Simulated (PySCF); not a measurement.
B(Cl)(GeH3)(OH) (BClGeH₄O), SMILES O[B](Cl)[GeH3]. Heavy atoms are numbered as in [B:1]([Cl:2])([GeH3:3])[OH:7]. Hydrogens are named by the atom that carries them.

Geometry: B3LYP-D3(BJ)/def2-SVP. The structure was generated by enumeration, and PubChem lists no compound with its InChIKey, so it may never have been made. Other conformers were not sampled.

All values below come from PBE/def2-TZVP (PySCF).

ESP charges are fitted to the potential on shells at 1.4 to 2.0 van der Waals radii. Atomic charges (e), one atom of each kind:

```tsv
atom	Mulliken	meta-Löwdin	Löwdin	ESP fit	IAO
B1	0.17	0.13	-1.26	0.28	0.12
Cl2	-0.14	-0.10	0.53	-0.16	-0.10
Ge3 (GeH3)	-0.06	0.15	0.39	0.07	0.25
H on Ge3	0.00	-0.03	-0.04	-0.04	-0.06
O7 (OH)	-0.29	-0.43	0.24	-0.48	-0.47
H on O7	0.32	0.35	0.21	0.39	0.37
```
